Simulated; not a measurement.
Consider the substitution at a C–B bond: `CB[NH][GaH2]` + `C[N](C)[Cd][SH]` → `C[S][Cd][N](C)C` + `B[NH][GaH2]`.

Program: an electronic-structure code. Geometries: PBE0-D4/def2-TZVP. ΔE: electronic, gas phase. CCSD(T)/CBS adds triple-zeta CCSD(T) − MP2 to the extrapolated MP2 energy (def2 sets, frozen cores). Functionals use def2-TZVPP. B3LYP here is the variant with VWN-RPA as its local correlation; programs differ in this. Elements past krypton have def2 core potentials. For Cd, Ga outer-core shells are correlated without core-valence functions, which leaves a few kJ/mol of doubt a bond. Scalar relativity is left out up to krypton. Each species was taken in one conformer, which may not be the lowest.

(1) Is it downhill or uphill in electronic energy at CCSD(T)/CBS, and by how much? (Estimate.)

(2) What do these levels give: PBE-D4, B3LYP-D4, ωB97M-V, PBE0, B3LYP, MP2/def2-TZVPP, SCS-MP2/def2-TZVPP, CCSD(T)/def2-TZVPP, HF/def2-QZVPP, SCS-MP2/def2-QZVPP, HF/CBS(def2), CCSD/CBS(def2)? (An estimate is asked.)

Largest T1 diagnostic among the species: 0.014.

## Answers

(1) Computed: Uphill: ΔE = +16.7 kcal/mol.

(2) Computed: PBE-D4 16.1, B3LYP-D4 16.1, ωB97M-V 17.0, PBE0 16.8, B3LYP 16.0, MP2/def2-TZVPP 16.4, SCS-MP2/def2-TZVPP 15.7, CCSD(T)/def2-TZVPP 16.8, HF/def2-QZVPP 16.4, SCS-MP2/def2-QZVPP 15.7, HF/CBS(def2) 16.4, CCSD/CBS(def2) 17.1 kcal/mol.

From PBE to PBE0 (25 % exact exchange), in def2-TZVPP and without D4, ΔE moves by +0.8 kcal/mol.

Wall-clock times of runs on species here (8 to 15 atoms): PBE-D4/def2-TZVPP single point (4 runs), 2.3 to 4.4 s each on 2 to 4 threads, plus one NVIDIA H100 GPU for 2 of the runs; PBE0-D4/def2-TZVP vibrational analysis (3 runs), 84 s to 2.4 min each on 2 to 4 threads, plus one NVIDIA H100 GPU for one of the runs. They ran on AMD EPYC 7R13 or Arm Neoverse V1 (where recorded). Some hosts and some GPUs were shared, so the times are rough. The program was a development build.
